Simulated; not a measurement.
Reactions of `N[SiH2]F`.

Isolated molecules relaxed with PBE0-D4/def2-TZVP; ΔE leaves out vibrations. CCSD(T)/CBS adds triple-zeta CCSD(T) − MP2 to the extrapolated MP2 energy (def2 sets, frozen cores). This one scheme is used for every species. DFT in def2-TZVPP. For Br, Ga outer-core shells are correlated without core-valence functions, which leaves a few kJ/mol of doubt a bond. Scalar relativity is left out up to krypton. Each species was taken in one conformer, which may not be the lowest. Close contacts that the SMILES don't draw, and that count in the energies: S···Al 2.50 Å in `N[SiH2][AlH][SiH2]S`.

```json
{"reaction": "`N[SiH2]F` + CH₃NH₂ → `CN[SiH2]F` + NH₃", "ωB97M-V (kJ/mol)": "-3"}
{"reaction": "`N[SiH2]F` + `F[SiH2][SiH3]` → `N[SiH2][SiH](F)[SiH3]` + H–F", "ωB97M-V (kJ/mol)": "172"}
{"reaction": "`N[SiH2]F` + `[OH][GaH2]` → `[OH][GaH][SiH2]F` + NH₃", "ωB97M-V (kJ/mol)": "70"}
{"reaction": "`N[SiH2]F` + `FCC(F)Br` → `N[SiH](F)Br` + `FCCF`", "ωB97M-V (kJ/mol)": "-156"}
{"reaction": "`N[SiH2]F` + `N[SiH2]S` → `N[SiH2]S[SiH2]F` + NH₃", "ωB97M-V (kJ/mol)": "-3"}
{"reaction": "`N[SiH2]F` + `[AlH2][SiH2]S` → `N[SiH2][AlH][SiH2]S` + H–F", "ωB97M-V (kJ/mol)": "143"}
```

(1) Give the CCSD(T)/CBS values in the same order. (An estimate is asked.)

Largest T1 diagnostic: 0.015, for `[OH][GaH2]`.

## Answers

(1) Computed: -4, 164, 64, -156, -6, 139 kJ/mol.

Wall times of runs on species here (2 to 13 atoms): PBE0-D4/def2-TZVPP single point (16 runs), 0.15 to 5.5 s each; PBE0-D4/def2-TZVP vibrational analysis (13 runs), 1.2 s to 3.9 min each. They ran on 2 to 4 threads of various AMD EPYC and Arm Neoverse processors (where recorded). Some hosts were shared with other jobs. The program was a development build.
